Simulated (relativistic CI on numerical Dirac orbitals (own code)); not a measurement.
# Slater and spin-orbit integrals, Cn103+

Calculated at this level of theory: Dirac-Coulomb-Breit CI, separate exchange-only KLI orbitals for each configuration, a model potential for QED, unscaled Slater integrals (own radial code, finite nucleus).

Slater integrals F^k, G^k are unscaled and averaged over j, outside the closed core 1s2; ζ comes from projecting the Hamiltonian with its Breit term on Σ l·s of the shell.

- 2s2 2p5: ζ(2p) = 5.9376e+07 cm⁻¹; <r>(2p) = 0.03923, <r^2>(2p) = 0.001949 (bohr units).
- 2s2 2p4 3s: F^2(2p,2p) = 2.2551e+06, ζ(2p) = 5.9821e+07, G^1(2p,3s) = 285280 cm⁻¹; <r>(2p) = 0.03909, <r^2>(2p) = 0.001935, <r>(3s) = 0.09895, <r^2>(3s) = 0.01136 (bohr units).
- 2s2 2p4 3p: F^2(2p,2p) = 2.2544e+06, ζ(2p) = 5.9837e+07, F^2(2p,3p) = 684730, G^0(2p,3p) = 322410, G^2(2p,3p) = 313320, ζ(3p) = 1.7099e+07 cm⁻¹; <r>(2p) = 0.0391, <r^2>(2p) = 0.001936, <r>(3p) = 0.1033, <r^2>(3p) = 0.01258 (bohr units).

Averages of the first 10 configurations, taken without configuration mixing, which lowers the lowest level and can move excited configurations by several eV; other configurations of the list can lie among them:

| Configuration | Parity | States | Average energy above the lowest level (eV) |
| --- | --- | --- | --- |
| 2s2 2p5 | odd | 6 | 3681.0 |
| 2s 2p6 | even | 2 | 11928.9 |
| 2s2 2p4 3s | even | 30 | 25877.9 |
| 2s2 2p4 3p | odd | 90 | 28253.0 |
| 2s2 2p4 3d | even | 150 | 29913.5 |
| 2p6 3s | even | 2 | 42423.8 |
| 2s 2p5 3s | odd | 24 | 34093.0 |
| 2p6 3p | odd | 6 | 44769.7 |
| 2p6 3d | even | 10 | 46434.7 |
| 2s2 2p4 4s | even | 30 | 35682.7 |

Time and hardware: the run behind this needed 0.49 s of wall time on one thread (processor not recorded).
